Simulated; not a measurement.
W(C6H5NMe2)(CO)3 (C11H11NO3W), relaxed as a singlet with RKS PBE-D4/def2-SVP, starting from the GFN2-xTB geometry. Force threshold 0.03 eV/Å.

In the def2 sets W takes a core potential; there is no spin–orbit coupling. The relaxation made no stability test and no search for a lower SCF solution.

Start:

```xyz
27

W    -0.597    1.108   -0.882
C     0.677   -0.354    0.644
N     0.486   -1.664    0.992
C    -0.534   -1.986    1.969
C     0.748   -2.680   -0.009
C     0.099    0.713    1.393
C     0.378    2.049    1.078
C     1.237    2.387    0.017
C     1.773    1.347   -0.755
C     1.504    0.001   -0.456
H    -0.304   -1.512    2.924
H    -1.532   -1.672    1.639
H    -0.543   -3.061    2.130
H     0.403   -3.643    0.359
H     1.819   -2.761   -0.200
H     0.228   -2.462   -0.950
H    -0.498    0.507    2.270
H    -0.021    2.832    1.716
H     1.512    3.418   -0.168
H     2.471    1.575   -1.555
H     2.019   -0.762   -1.022
C    -1.919   -0.287   -1.225
O    -2.675   -1.139   -1.386
C    -0.708    1.349   -2.820
O    -0.744    1.495   -3.957
C    -2.181    2.257   -0.884
O    -3.099    2.944   -0.865
```

Q: Estimate the energy that the relaxation releases and the steps that it takes.

A: 8.4 kcal/mol, in 7 steps; 23 s on 2 threads of AMD EPYC 7R13 on a shared host and a share (18 GiB) of an NVIDIA H100 80GB HBM3. No frequencies were taken in this run, so the end may be a saddle point.

Q: Does the start keep its bonding?

A: By distances, no bond broke or formed. The bond that changes most is W1–C9, from 2.39 to 2.35 Å (atoms count from 1).

Q: Predict the relaxed structure.

A: 
```xyz
27

W    -0.5937    1.1514   -0.8869
C     0.6670   -0.3749    0.6395
N     0.4279   -1.6868    0.9689
C    -0.5950   -2.0009    1.9554
C     0.7891   -2.7299    0.0196
C     0.0658    0.7088    1.3845
C     0.3567    2.0675    1.0567
C     1.2491    2.4043   -0.0038
C     1.7483    1.3433   -0.8118
C     1.4761   -0.0259   -0.5034
H    -0.3963   -1.4826    2.9143
H    -1.6175   -1.7285    1.6074
H    -0.5751   -3.0867    2.1589
H     0.5444   -3.7144    0.4571
H     1.8776   -2.7215   -0.1915
H     0.2390   -2.6290   -0.9438
H    -0.6167    0.5038    2.2152
H    -0.1040    2.8640    1.6580
H     1.4787    3.4514   -0.2389
H     2.3821    1.5699   -1.6808
H     1.9020   -0.8030   -1.1456
C    -1.8340   -0.3714   -1.1276
O    -2.4919   -1.3443   -1.1791
C    -0.6170    1.4656   -2.8450
O    -0.5760    1.6601   -4.0003
C    -2.1472    2.3775   -0.7862
O    -3.0394    3.1322   -0.6908
```
Bond lengths: 9 × C–W 1.98 to 2.50 Å; 6 × C–C 1.42 to 1.45 Å; 3 × C–O 1.17 to 1.18 Å; 3 × C–N 1.37 to 1.46 Å; 11 × C–H 1.09 to 1.11 Å.
